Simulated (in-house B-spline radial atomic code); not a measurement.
Ionising the neptunium ion Np⁵⁺ with different functionals

Computed with an all-electron radial atomic-structure program (B-spline basis): four-component Dirac-Coulomb Hamiltonian, Fermi nucleus of rms radius 5.74355 fm, spin-restricted, spherical fractional occupations for the functionals. The ionisation energy is the difference of two self-consistent energies, [Rn] 5f2 → [Rn] 5f1, without Breit or QED terms; ε is the level of the shell that loses the electron (mean over j). The electron is taken from both j subshells in proportion to 2j + 1, so the result is a j average, not the step between ground levels.

Hybrids are left out here: with spherical fractional occupations of an open shell their exact exchange keeps a self-interaction that integer-occupation calculations don't have.

```tsv
method	rung	ΔSCF (eV)	-ε(5f) (eV)
LDA VWN5	LDA	65.51	57.18
relativistic LDA	LDA	65.71	57.37
LDA PW92	LDA	65.50	57.17
LDA exchange-only	LDA	63.65	55.36
PBE	GGA	65.22	56.90
PBEsol	GGA	65.28	56.95
BLYP	GGA	?	?
RPBE	GGA	65.18	56.86
PW91	GGA	65.30	56.97
BP86	GGA	?	?
AM05	GGA	65.32	56.99
OLYP	GGA	65.68	57.31
```

Task: What does BLYP give?

Result: ΔSCF 64.95 eV, and -ε(5f) = 56.64 eV.

Task: What does BP86 give?

Result: ΔSCF 65.32 eV, and -ε(5f) = 57.00 eV.

Task: How do they compare with the NIST value?

Result: NIST lists 65 eV ± 2 (tabulated theory, ground level to ground level). Errors run from -1.35 to +0.71 eV; all lie within about twice that uncertainty, so the table can't rank the methods.

Time and hardware: 12 timed runs behind this needed 2.6 to 3 s of wall time each (median 2.7 s), on one thread (processor not recorded).
